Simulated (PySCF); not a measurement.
H₅InO₃, singlet, at a GFN2-xTB geometry (such geometries of metal compounds can be far from the true shape) (all electrons, no relativity); CASSCF(8,6)/STO-3G (PySCF).

This input is right and runs as meant.

Input for PySCF:
```python
from pyscf import gto, scf, mcscf
import numpy

mol = gto.M(
    atom='''
In    0.34537210   -0.16310239   -0.16856904
H     1.38512798   -1.37089507   -0.65964208
O     0.56593430    0.84862428    1.50593481
H     1.41627780    1.22711990    1.70948059
O    -0.87769675    0.78237312   -1.38774104
H    -0.53561440    1.13754360   -2.20297565
O    -1.64562167   -0.72100929    0.83749472
H    -2.10650215   -0.15650139    0.19918561
H    -1.42344903   -0.12515469    1.56832653
''',
    basis='sto-3g',
    verbose=4,
)

mf = scf.RHF(mol)
mf.kernel()
mc = mcscf.CASSCF(mf, 6, 8)
mc.fix_spin_(ss=0.0)
mc.kernel()
occ = numpy.linalg.eigvalsh(mc.fcisolver.make_rdm1(mc.ci, mc.ncas, mc.nelecas))[::-1]
ss = mc.fcisolver.spin_square(mc.ci, mc.ncas, mc.nelecas)[0]
print('natural occupations', occ.round(4), ' <S^2>', round(ss, 4))
```

It converges to -5907.34327 Eh.

Edit:
```diff
 mc.fix_spin_(ss=0.0)
+mc.max_cycle_macro = 1
 mc.kernel()
```

### Question
What does the program do after this edit?

### Answer
max_cycle_macro is too small. The run doesn't converge: `1-step CASSCF not converged,   1 macro ( 21 JK   4 micro) steps`.

Edit:
```diff
 mf.kernel()
-mc = mcscf.CASSCF(mf, 6, 8)
+mc = mcscf.CASSCF(mf, 6, 9)
 mc.fix_spin_(ss=0.0)
```

### Question
What happens when this is run?

### Answer
The active electrons leave an odd number for the core. The run stops with an error: `AssertionError`.
